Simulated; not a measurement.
Molecule: MgO (charge 0, singlet). SMILES: [O]=[Mg]
Geometry: optimised at B3LYP-D3(BJ)/def2-TZVP.

Wanted: vertical electron affinity (to the doublet state of charge -1; a negative value means that the extra electron is unbound and the number depends on the basis; each state is the SCF solution reached for its spin; in def2-SVPD, for the doublet the Hartree-Fock reference is unstable and T1 is 0.054; for the singlet T1 is 0.061), in eV. Cores are frozen in the correlated levels unless marked. UHF or UKS for open shells. Spin-orbit coupling is left out. No relativistic terms. Anions need diffuse functions: def2-D sets add few. 

```json
[
 {"level": "SVWN5/def2-TZVPD", "program": "unnamed code", "vertical electron affinity (eV)": "1.85"},
 {"level": "PBE/def2-TZVPD", "program": "unnamed code", "vertical electron affinity (eV)": "1.78"},
 {"level": "wB97M-V/def2-TZVPD", "program": "unnamed code", "vertical electron affinity (eV)": "?"},
 {"level": "CCSD/def2-SVPD", "program": "unnamed code", "vertical electron affinity (eV)": "1.64"}
]
```

### Question
Some entries are withheld; supply them.

### Answer

- wB97M-V/def2-TZVPD, vertical electron affinity (eV): 1.76
